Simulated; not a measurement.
`F/C=C/C(F)(F)F` + `CF` → `FCC(F)(F)F` + `C=CF` at 700 K and 1 bar (formal exchange of groups at a C–C bond).

Isolated molecules relaxed with PBE0-D4/def2-TZVP; ΔE leaves out vibrations. CCSD(T)/CBS is the MP2 limit (def2-TZVPP, def2-QZVPP) plus CCSD(T) − MP2 in def2-TZVPP, frozen cores. This one scheme is used for every species.

| species | CCSD(T)/CBS energy (Eh) | H − E (kJ/mol) | S (J/(mol·K)) |
| --- | --- | --- | --- |
| `F/C=C/C(F)(F)F` | -514.50049 | 203.7 | 446.2 |
| `CF` | -139.63461 | 133.6 | 263.9 |
| `FCC(F)(F)F` | -476.47126 | 181.8 | 408.9 |
| `C=CF` | -177.66469 | 155.1 | 309.1 |

H − E and S are ideal-gas, rigid-rotor, harmonic terms from PBE0-D4/def2-TZVP. 1 Eh = 2625.50 kJ/mol, R = 8.31446 J/(mol·K).

Q: By hand: ΔE, ΔH, ΔS and ΔG.

A: ΔE = (-476.47126) + (-177.66469) − (-514.50049) − (-139.63461) = -0.00085 Eh = -2.2 kJ/mol. Δ(H − E) = 181.8 + 155.1 − 203.7 − 133.6 = -0.4, so ΔH = -2.6 kJ/mol. ΔS = 408.9 + 309.1 − 446.2 − 263.9 = 7.9 J/(mol·K). ΔG = -2.6 − 700 × (7.9)/1000 = -8.1 kJ/mol.

Q: By hand: the equilibrium constant, and the temperature at which ΔG would vanish if ΔH and ΔS stayed fixed.

A: log₁₀ K = −ΔG/(RT ln 10) = 0.6. ΔH and −TΔS have one sign here, so there is no such temperature. One of them is within its doubt of zero, so this could turn.

TΔS isn't small against ΔH here. A doubt of 5 kJ/mol in ΔE shifts log₁₀ K by 0.4 here. These are equilibria of isolated gas molecules and say nothing of rates. Largest T1 diagnostic: 0.012 (customary marks: 0.02 for closed shells, 0.045 for open ones).

Wall-clock times of runs on species here (5 to 9 atoms): PBE0-D4/def2-TZVPP single point (4 runs), 0.55 to 5.5 s each on 2 to 4 threads; PBE0-D4/def2-TZVP vibrational analysis (4 runs), 7.5 to 81 s each on 2 to 4 threads, plus one NVIDIA H100 GPU for one of the runs. The processor wasn't recorded. Some GPUs were shared, and the program was a development build.
